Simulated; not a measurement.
A set of 12 reactions (group exchange), with CCSD(T)/CBS values in kJ/mol:

| reaction | ΔE |
| --- | --- |
| `O[SiH2][SnH2][OH]` + `CCCF` → `[OH][SnH2][F]` + `CCC[SiH2]O` | -126.3 |
| `C=C[Te][SiH3]` + `C[SiH2]Br` → `C[SiH2][Te][SiH3]` + `C=CBr` | 49.8 |
| `CC(C)OB(O)Cl` + `C=CC=N` → `N=CB(O)Cl` + `C=COC(C)C` | 156.0 |
| `[CH3][InH][CH2][SiH3]` + `NC=O` → `NC(=O)[SiH3]` + `[CH3][InH][CH3]` | 31.9 |
| `C[CH2][GeH2][Cl]` + `CCCO` → `CCCCO` + `[CH3][GeH2][Cl]` | -6.3 |
| `CC1=CS1` + `CC` → `CCC1=CS1` + CH₄ | -10.1 |
| `[SiH3][AlH][Br]` + `[GeH3][SiH2][GeH2][SiH2][GeH3]` → `[SiH3][GeH2][SiH2][GeH2][SiH2][GeH3]` + `[AlH2][Br]` | -17.9 |
| `[F][AlH][SeH]` + `[AlH2][CH2][SiH3]` → `[AlH2][CH2][SiH2][SeH]` + `[F][AlH2]` | 22.6 |
| `[SiH3]C[SiH](Cl)Cl` + `C[SiH](O)O` → `O[SiH](O)C[SiH](Cl)Cl` + `C[SiH3]` | -9.9 |
| `CC(C)OB(O)Cl` + `C=C[SiH2]N` → `N[SiH2]B(O)Cl` + `C=COC(C)C` | 201.5 |
| `N[Si](Cl)(Cl)Cl` + CH₄ → `C[Si](N)(Cl)Cl` + HCl | 88.4 |
| `O=[C](O)[GeH3]` + `CSCN` → `NC[S][GeH3]` + `CC(=O)O` | -97.1 |

Program: an electronic-structure code. Geometries: PBE0-D4/def2-TZVP. ΔE: electronic, gas phase. CCSD(T)/CBS is the MP2 limit (def2-TZVPP, def2-QZVPP) plus CCSD(T) − MP2 in def2-TZVPP, frozen cores. This one scheme is used for every species. Functionals use def2-TZVPP. B3LYP here is the variant with VWN-RPA as its local correlation; programs differ in this. Elements past krypton have def2 core potentials. For Br, Ge, In, Se, Sn, Te outer-core shells are correlated without core-valence functions, which leaves a few kJ/mol of doubt a bond. Scalar relativity is left out up to krypton. One conformer a species, not always the lowest. Close contacts that the SMILES don't draw, and that count in the energies: Se···Al 2.70 Å in `[AlH2][CH2][SiH2][SeH]`.

Question: Give the mean, mean absolute and largest difference (level minus CCSD(T)/CBS, kJ/mol) for: PBE0-D4, ωB97X-V, ωB97M-V, PBE, r2SCAN, B3LYP, HF/def2-TZVPP, MP2/def2-TZVPP, SCS-MP2/def2-TZVPP, CCSD/def2-TZVPP, CCSD(T)/def2-TZVPP, HF/def2-QZVPP, SCS-MP2/def2-QZVPP, CCSD/CBS(def2). (Best estimate.)

Answer: the program gave:
```json
{"level": "PBE0-D4", "mean": "-1.7", "mean absolute": "5.4", "largest": "15.9"}
{"level": "ωB97X-V", "mean": "-1.2", "mean absolute": "3.0", "largest": "-7.9"}
{"level": "ωB97M-V", "mean": "-1.0", "mean absolute": "2.0", "largest": "-3.5"}
{"level": "PBE", "mean": "-0.9", "mean absolute": "9.2", "largest": "-26.1"}
{"level": "r2SCAN", "mean": "-0.4", "mean absolute": "3.9", "largest": "-9.4"}
{"level": "B3LYP", "mean": "2.9", "mean absolute": "6.4", "largest": "15.4"}
{"level": "HF/def2-TZVPP", "mean": "6.7", "mean absolute": "9.8", "largest": "27.4"}
{"level": "MP2/def2-TZVPP", "mean": "-0.3", "mean absolute": "3.0", "largest": "6.8"}
{"level": "SCS-MP2/def2-TZVPP", "mean": "0.8", "mean absolute": "1.8", "largest": "5.9"}
{"level": "CCSD/def2-TZVPP", "mean": "1.3", "mean absolute": "2.8", "largest": "6.7"}
{"level": "CCSD(T)/def2-TZVPP", "mean": "0.1", "mean absolute": "1.5", "largest": "4.8"}
{"level": "HF/def2-QZVPP", "mean": "6.6", "mean absolute": "9.6", "largest": "27.6"}
{"level": "SCS-MP2/def2-QZVPP", "mean": "0.9", "mean absolute": "2.4", "largest": "6.4"}
{"level": "CCSD/CBS(def2)", "mean": "1.2", "mean absolute": "1.7", "largest": "4.1"}
```

The largest T1 diagnostic in the set is 0.016, for `NC(=O)[SiH3]` (customary mark 0.02).

CCSD(T)/CBS is a level of theory with its own doubt, and the functionals carry their triple-zeta basis error, so these figures describe this set and don't rank the functionals.

Wall times of runs on species here (2 to 20 atoms): PBE0-D4/def2-TZVPP single point (45 runs), 0.2 to 13 s each on 2 to 6 threads, plus one NVIDIA H100 GPU for 5 of the runs; B97M-V/def2-TZVPP single point (39 runs), 0.7 to 21 s each on 2 to 6 threads, plus one NVIDIA H100 GPU for 3 of the runs; wB97X-V/def2-TZVPP single point (45 runs), 0.6 to 18 s each on 2 to 6 threads, plus one NVIDIA H100 GPU for 5 of the runs; MP2/def2-QZVPP single point (38 runs), 5 to 51 s each on 2 to 6 threads, plus one NVIDIA H100 GPU for 5 of the runs; PBE0-D4/def2-TZVP relaxation (45 runs), 0.65 s to 2.2 min each on 2 to 6 threads, plus one NVIDIA H100 GPU for 5 of the runs; PBE0-D4/def2-TZVP vibrational analysis (37 runs), 1.5 s to 5.3 min each on 2 to 4 threads, plus one NVIDIA H100 GPU for one of the runs. They ran on various AMD EPYC, Arm Neoverse and Intel Xeon processors (where recorded). Some hosts and some GPUs were shared with other jobs. The program was a development build.
